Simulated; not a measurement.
Basis sets compared for cis-Pd(acnac)2 (C₁₀H₁₆N₂O₂Pd). Total charge 0; singlet. Geometry PBE-D4/def2-SVP. The program on 2 threads of AMD EPYC 7R13 on a shared host and a share (18 GiB) of an NVIDIA H100 80GB HBM3; times are rough, and most runs start from earlier orbitals.

```xyz
31

C    -1.241    2.676   -0.482
C    -1.965    3.890    0.059
C    -0.917    2.612   -1.852
C    -0.245    1.544   -2.494
C     0.023    1.639   -3.982
C     0.112   -1.356    2.661
C    -0.214   -1.350    4.139
C     0.791   -2.458    2.104
C     1.157   -2.603    0.743
C     1.881   -3.861    0.312
N     0.172    0.451   -1.868
N     0.898   -1.696   -0.191
O    -0.984    1.783    0.405
O    -0.283   -0.307    2.034
Pd   -0.028    0.032    0.053
H    -2.173    4.644   -0.723
H    -2.919    3.574    0.526
H    -1.357    4.354    0.862
H    -1.211    3.465   -2.478
H    -0.367    2.581   -4.409
H    -0.453    0.793   -4.521
H     1.113    1.593   -4.188
H     0.642   -0.228   -2.477
H     0.154   -2.253    4.660
H     0.227   -0.448    4.610
H    -1.313   -1.272    4.274
H     1.060   -3.278    2.783
H     2.082   -4.532    1.167
H     2.851   -3.612   -0.166
H     1.279   -4.424   -0.432
H     1.230   -1.954   -1.128
```

In the def2 sets Pd takes a core potential; there is no spin–orbit coupling. Single mean-field runs in def2-TZVP are fitted with def2-universal-jkfit. Another isomer (singlet) lies 0.13 eV lower at PBE0-D4/def2-TZVP; other spin states weren't run for this one.

Binding counts from free atoms (C triplet, N quartet, O triplet, Pd singlet, H doublet) in the same basis, without a counterpoise term.

```
           level  functions  energy (Eh)  HOMO (eV)  LUMO (eV)  binding per atom (eV)  wall time
 PBE-D4/def2-SVP        307    -777.4151      -4.23      -1.70                   4.67      2.4 s
PBE0-D4/def2-SVP        307    -777.4106      -5.43      -0.77                   4.54      2.3 s
```

(1) Estimate the rows for PBE-D4/def2-TZVP (with forces), PBE0-D4/def2-TZVP.

Answers

(1) 
```csv
level,functions,energy (Eh),HOMO (eV),LUMO (eV),binding per atom (eV),wall time
PBE-D4/def2-TZVP (with forces),570,-778.1614,-4.36,-1.81,4.60,3.7 s
PBE0-D4/def2-TZVP,570,-778.1479,-5.52,-0.87,4.47,2.8 s
```
